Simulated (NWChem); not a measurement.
# AlH5O2; SMILES of its parts O.[OH][AlH2]

```xyz
8

Al     0.7334     0.2753     0.0023
H      1.4630     0.0786    -1.4046
H      1.5583     0.4261     1.3559
O     -0.8687     1.0105    -0.0453
H     -1.1421     1.8168     0.3931
O     -0.3664    -1.4015     0.0819
H     -1.1714    -0.8308     0.0520
H     -0.3616    -1.9407    -0.7197
```
Atoms are numbered in this order, from 1.

All runs: NWChem. All runs use the structure optimised with PBE0/def2-SVP.

For level TPSS/def2-SVPD:

```
Quantity          Result
----------------  ------
orbital gap (eV)    5.54
dipole (D)          2.53
```

How do the values read with level TPSS/def2-TZVPP instead?


| Property | Result |
|---|---|
| orbital gap (eV) | 5.75 |
| dipole (D) | 2.65 |
